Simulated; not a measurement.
Compare A (`NC[SiH]([SiH3])S`) with its isomer B (`C[SiH](S)N[SiH3]`).

Computed with an electronic-structure code on PBE0-D4/def2-TZVP structures; ΔE is electronic, products minus reactants. CCSD(T)/CBS adds triple-zeta CCSD(T) − MP2 to the extrapolated MP2 energy (def2 sets, frozen cores). DFT in def2-TZVPP. B3LYP here is the variant with VWN-RPA as its local correlation; programs differ in this. Each species was taken in one conformer, which may not be the lowest.

A:

Z-matrix (Å, degrees):
```
C
Si 1 1.884
N 1 1.453 2 110.1
H 1 1.097 2 106.5 3 -118.6
H 1 1.103 2 108.8 3 127.2
S 2 2.154 1 110.2 3 -53.3
Si 2 2.340 1 111.8 3 -174.6
H 2 1.486 1 110.4 3 60.3
H 3 1.013 1 110.6 2 56.3
H 3 1.012 1 111.6 2 176.3
H 6 1.344 2 94.8 1 -72.9
H 7 1.486 2 110.3 1 -173.5
H 7 1.489 2 111.6 1 -52.2
H 7 1.490 2 109.0 1 67.3
```

B:

Z-matrix (Å, degrees):
```
C
Si 1 1.860
H 1 1.094 2 111.1
H 1 1.092 2 109.7 3 -119.7
H 1 1.093 2 111.4 3 120.9
S 2 2.144 1 112.6 3 176.9
N 2 1.722 1 107.9 3 -59.5
H 2 1.487 1 111.2 3 63.9
H 6 1.344 2 94.6 1 61.5
Si 7 1.728 2 129.2 1 0.2
H 7 1.010 2 115.7 1 -175.3
H 10 1.489 7 112.5 2 -63.1
H 10 1.485 7 107.6 2 177.2
H 10 1.488 7 111.5 2 57.2
```

Problem. Which isomer does CCSD(T)/CBS put lower? Give the gap. (Estimate.)

Solution. The program gave: B, by 49.4 kcal/mol.

Problem. Give E(B) − E(A) in kcal/mol with ωB97M-V, MP2/def2-TZVPP, B3LYP, CCSD/def2-TZVPP, PBE0-D4, HF/def2-TZVPP, B3LYP-D4. (Best estimate.)

Solution. The program gave: ωB97M-V -49.9, MP2/def2-TZVPP -52.0, B3LYP -47.6, CCSD/def2-TZVPP -49.7, PBE0-D4 -44.5, HF/def2-TZVPP -53.3, B3LYP-D4 -48.2. None reverses the order clearly.

Largest T1 diagnostic: 0.011.

From PBE to PBE0 (25 % exact exchange), in def2-TZVPP and without D4, E(B) − E(A) moves by −2.7 kcal/mol. In def2-TZVPP, CCSD(T) changes the Hartree–Fock value by +4.4 kcal/mol (the triples alone add +0.7 kcal/mol) and MP2 changes it by +1.3 kcal/mol.

Wall-clock times of runs on species here (14 atoms): PBE0-D4/def2-TZVPP single point (2 runs), 2.6 to 3 s each; B3LYP-D4/def2-TZVPP single point (2 runs), 4.2 to 4.4 s each; CCSD(T)/def2-TZVPP single point (2 runs), 5.5 to 7 s each; wB97M-V/def2-TZVPP single point (2 runs), 6 to 7 s each; PBE0-D4/def2-TZVP relaxation (2 runs), 36 to 82 s each. They ran on one NVIDIA H100 GPU, with 2 threads of AMD EPYC 7R13. The hosts and some GPUs were shared with other jobs. The program was a development build.
